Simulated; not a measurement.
**One reagent, a row of partners**

Four-centre ligand exchange: H₂S meets different compounds of Si. Each row is one chosen step, not always the lowest open to these reactants.

Gas-phase electronic energies, without zero-point energy, by CCSD(T) at an estimated basis limit (MP2 extrapolated from triple and quadruple zeta, plus CCSD(T) − MP2 in triple zeta); the program, def2-TZVPP and QZVPP, frozen cores, on PBE0-D4/def2-TZVP structures. Extrapolation: Hartree–Fock as exp(−7.88 √X), correlation as X^−2.97. All energies, in kcal/mol, count from the separated reactants, without counterpoise correction; the start and end structures are the complexes reached by relaxing down from the saddle, and deeper ones may exist. Brackets give SMILES, or, where every atom is bracketed, only which atoms are joined. Steps whose reference was doubtful or whose search ended elsewhere are left out.

| reactants | products | broken | formed | start structure | saddle | end structure |
| --- | --- | --- | --- | --- | --- | --- |
| SiNH₅ ([NH2][SiH3]) + H₂S | SiNH₅S ([NH2][SiH2][SH]) + H₂ | H–S, H–Si | H–H, S–Si | -1.49 | 42.01 | -12.75 |
| CH₆OSi ([CH3][O][SiH3]) + H₂S | CH₆OSSi ([CH3][O][SiH2][SH]) + H₂ | H–S, H–Si | H–H, S–Si | -1.93 | ? | -11.67 |
| CH₆Si ([CH3][SiH3]) + H₂S | CH₆SSi ([CH3][SiH2][SH]) + H₂ | H–S, H–Si | H–H, S–Si | -1.80 | 48.08 | -10.36 |
| Si₂H₆ ([SiH3][SiH3]) + H₂S | Si₂H₆S ([SiH3][SiH2][SH]) + H₂ | H–S, H–Si | H–H, S–Si | -1.10 | 50.99 | -8.93 |
| SiHF₃ ([F][SiH]([F])[F]) + H₂S | SiHSF₃ ([F][Si]([F])([F])[SH]) + H₂ | H–S, H–Si | H–H, S–Si | -2.34 | 51.24 | -8.43 |

(1) What is the height of the saddle for CH₆OSi ([CH3][O][SiH3]) + H₂S? (Judge from chemistry; the value comes from the calculation.)

The T1 diagnostic stays at or below 0.015.

For scale, one of the runs: CCSD(T)/def2-TZVPP, 258 basis functions (an equivalent command: `dft run in.yaml --threads 4`). The run took 57 s on 4 CPU threads (shared host), with 5.7 GiB of host memory at its peak.

Results:

(1) By the calculation: 43.12 kcal/mol relative to the separated reactants, between the members at 42.01 and 48.08; above its start structure the barrier is 43.12 − (-1.93) ≈ 45.05 kcal/mol.

Hardware used for the timed runs behind this: 4 threads of Arm Neoverse V1 (where recorded). Some machines were shared with other jobs. The program was a development build.
